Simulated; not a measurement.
All-electron atom: the mendelevium ion Md6+ in [Rn] 5f9. Method: Dirac Kohn-Sham, LDA (Slater exchange, Perdew-Wang correlation), spin-unpolarised, spherical densities, point nucleus; open shells fill j = l - 1/2 first; computed with a radial shooting solver on a logarithmic mesh with Libxc functionals.

Unscreened Slater integrals over Kohn-Sham orbitals (cm^-1). Large and small components are both included. Empty in this configuration: 6d3/2.

integral          value
F0(5f7/2,5f7/2)  207280
F2(5f7/2,5f7/2)  105020
F4(5f7/2,5f7/2)   69419
F6(5f7/2,5f7/2)   51300
F0(5f7/2,5f5/2)  209460
F2(5f7/2,5f5/2)  106080
F4(5f7/2,5f5/2)   70128
G2(5f7/2,5f5/2)  105880
G4(5f7/2,5f5/2)   70019
G6(5f7/2,5f5/2)   51753
F0(5f7/2,6p3/2)  155450
F2(5f7/2,6p3/2)   65796
G2(5f7/2,6p3/2)   35950
G4(5f7/2,6p3/2)   27983
F0(5f7/2,6p1/2)  172860
G4(5f7/2,6p1/2)   40589
F0(5f7/2,6d3/2)  132180
F2(5f7/2,6d3/2)   47119
G3(5f7/2,6d3/2)   18500
G5(5f7/2,6d3/2)   14567
F0(5f5/2,5f5/2)  211720
F2(5f5/2,5f5/2)  107250
F4(5f5/2,5f5/2)   70933
F0(5f5/2,6p3/2)  156210
F2(5f5/2,6p3/2)   65025
G2(5f5/2,6p3/2)   34255
G4(5f5/2,6p3/2)   26870
F0(5f5/2,6p1/2)  173940
G2(5f5/2,6p1/2)   52609
F0(5f5/2,6d3/2)  132640
F2(5f5/2,6d3/2)   46306
G1(5f5/2,6d3/2)   20674
G3(5f5/2,6d3/2)   17569
F0(6p3/2,6p3/2)  134880
F2(6p3/2,6p3/2)   74556
F0(6p3/2,6p1/2)  143660
G2(6p3/2,6p1/2)   72336
F0(6p3/2,6d3/2)  120040
F2(6p3/2,6d3/2)   63417
G1(6p3/2,6d3/2)   76213
G3(6p3/2,6d3/2)   48481
F0(6p1/2,6p1/2)  155600
F0(6p1/2,6d3/2)  125320
G1(6p1/2,6d3/2)   60427
F0(6d3/2,6d3/2)  110050
F2(6d3/2,6d3/2)   60528

Run time: the run behind this needed 0.29 s of wall time on one thread (processor not recorded).
